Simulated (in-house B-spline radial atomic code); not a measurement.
Checks on a self-consistent run for Cf5+, [Xe] 4f14 (5d3/2)3 (5d5/2)6 (5f7/2)7 6s2 6p6 (9g9/2)1. Computed with a radial B-spline atomic code at the basis-set limit: Dirac-Hartree-Fock, average of the jj configuration, Fermi nucleus of rms radius 5.84348 fm.

```tsv
orbital	q	ε (Eh)	<1/r>	<r²>	small-component weight
1s1/2	2	-5000.38559	137.731	0.000218055	0.14777
2s1/2	2	-967.21338	35.3551	0.00317498	0.035304
2p1/2	2	-933.97348	35.3193	0.0021582	0.03549
2p3/2	4	-740.27403	24.5174	0.00331315	0.029185
3s1/2	2	-254.89075	12.7719	0.0205687	0.012246
3p1/2	2	-239.69976	12.6764	0.0183752	0.012209
3p3/2	4	-193.93739	9.81978	0.024389	0.010368
3d3/2	4	-170.36107	9.70265	0.0181999	0.010224
3d5/2	6	-161.56039	9.16476	0.0197851	0.0097772
4s1/2	2	-71.52387	5.46857	0.0940608	0.0045319
4p1/2	2	-64.47948	5.35748	0.0931726	0.004431
4p3/2	4	-52.03691	4.40914	0.118292	0.0037724
4d3/2	4	-40.90670	4.2223	0.116147	0.003534
4d5/2	6	-38.69905	4.03918	0.123708	0.0033784
4f5/2	6	-24.01444	3.78036	0.113463	0.0030093
4f7/2	8	-23.49086	3.71392	0.116984	0.0029477
5s1/2	2	-19.38661	2.45376	0.390348	0.0015177
5p1/2	2	-16.29062	2.35262	0.415654	0.0014318
5p3/2	4	-13.30109	1.99412	0.526359	0.0011851
5d3/2	3	-8.62641	1.7922	0.63148	0.00099462
5d5/2	6	-8.43051	1.70846	0.680683	0.00092415
5f7/2	7	-3.42638	1.28718	1.17034	0.00056011
6s1/2	2	-5.30279	1.08215	1.72803	0.00041578
6p1/2	2	-4.19347	0.990071	2.01902	0.00035603
6p3/2	4	-3.57869	0.859534	2.54668	0.00029032
9g9/2	1	-0.22858	0.082508	362.869	7.6531e-06
```

Electron-electron repulsion V_ee = 11400.5172 hartree.

Problem. What total energy follows from the eigenvalues?

Solution. The eigenvalues count the repulsion twice, so E = Σqε - V_ee = -21646.509 - 11400.517 = -33047.026 hartree; the run printed -33047.026.

Problem. Does the Dirac virial theorem hold?

Solution. For a point nucleus E = -2c²Σq·w, with w the small-component weight. Here Σq·w = 0.87868 and c = 137.0360, so the ratio E/(-2c²Σq·w) is 1.001389; the finite nucleus accounts for the departure from 1.

Problem. What diamagnetic shielding (Lamb formula) and susceptibility (Langevin formula) do the radii give?

Solution. σ = (α²/3)Σq<1/r> = 881.554/(3·137.036²) = 15648 ppm, and χ = -0.79199×10⁻⁶·Σq<r²> = -318.8×10⁻⁶ cm³/mol with Σq<r²> = 402.5 bohr². Both are non-relativistic formulas without the paramagnetism of open shells; for so heavy an element the full relativistic shielding is larger by tens of per cent and can be twice as large.

The calculation behind this needed 1.9 s of wall time on one thread (processor not recorded).
